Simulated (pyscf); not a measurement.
H₃C–N(CH₃)–Ti(NH₂)(N(CH₃)–CH₃)–N(CH₃)–CH₃ (SMILES C[N](C)[Ti]([NH2])([N](C)C)[N](C)C), singlet

Gas-phase minimum from PySCF at ωB97X-D3(BJ)/def2-SVP, one conformer. 

```
Ti
N 1 1.8734
C 2 1.4426 1 130.83
H 3 1.0998 2 109.83 1 0.92
H 3 1.1088 4 108.20 2 122.16
H 3 1.1089 4 108.14 5 115.65
C 2 1.4474 3 114.75 4 -179.60
H 7 1.1042 2 110.27 3 178.67
H 7 1.1087 8 107.56 2 -122.52
H 7 1.1088 8 107.24 9 -115.37
N 1 1.8827 2 109.44 3 111.85
C 11 1.4406 1 131.94 2 -1.35
H 12 1.1006 11 110.07 1 -1.12
H 12 1.1092 13 108.03 11 -122.67
H 12 1.1094 13 107.72 14 -115.30
C 11 1.4451 12 115.01 13 179.38
H 16 1.1061 11 110.28 12 -177.76
H 16 1.1088 17 107.31 11 122.83
H 16 1.1091 17 106.83 18 115.22
N 1 1.8886 2 106.85 3 -4.52
C 20 1.4460 1 123.18 2 88.50
H 21 1.1009 20 110.29 1 1.70
H 21 1.1092 22 107.91 20 122.33
H 21 1.1096 22 107.93 23 115.30
C 20 1.4464 21 113.66 22 -177.93
H 25 1.1001 20 110.09 21 176.39
H 25 1.1092 26 108.34 20 -122.59
H 25 1.1096 26 107.70 27 -115.48
N 1 1.9042 2 109.24 3 -124.10
H 29 1.0173 1 126.89 2 -153.41
H 29 1.0176 30 109.18 1 -173.28
```

Properties at ωB97X-D3(BJ)/def2-SVP:

| Quantity | Value |
|---|---|
| Harmonic wavenumbers, unscaled | 36, 51, 54, 67, 77, 89, 119, 149, 165, 175, 190, 200, 204, 213, 225, 225, 239, 259, 286, 294, 301, 322, 339, 350, 401, 487, 564, 615, 637, 699, 1006, 1009, 1027, 1088, 1088, 1091, 1104, 1104, 1107, 1160, 1160, 1162, 1258, 1259, 1265, 1304, 1317, 1320, 1432, 1433, 1437, 1453, 1454, 1455, 1461, 1464, 1466, 1471, 1473, 1475, 1484, 1484, 1487, 1501, 1504, 1505, 1507, 2987, 2988, 2991, 2992, 2994, 2999, 3046, 3049, 3052, 3055, 3059, 3061, 3096, 3117, 3149, 3153, 3159, 3163, 3580, 3675 cm⁻¹ |
| Zero-point energy | 170.4 kcal/mol |
| Rotational symmetry number | 1 |
| Entropy of this conformer at 298 K and 1 atm, rigid rotor and harmonic oscillator, modes under 100 cm⁻¹ raised to 100 | 554.2 J/(mol K) |
| Dipole moment | 0.55 D |

Single-point totals, which compare only within one level:

```
level                   total energy (hartree)
----------------------  ----------------------
ωB97X-D3(BJ)/def2-TZVP             -1309.62137
PBE/def2-TZVP                      -1308.60267
r²SCAN/def2-TZVP                   -1309.12413
B3LYP-D3(BJ)/def2-TZVP             -1309.50658
PBE0-D3(BJ)/def2-TZVP              -1308.68559
M06-2X/def2-TZVP                   -1309.14950
ωB97M-D3(BJ)/def2-TZVP             -1309.55967
```

The lowest mode is so soft that the shape along it may change with the basis. Soft torsions are taken as harmonic, which can shift the entropy by several J/(mol K).
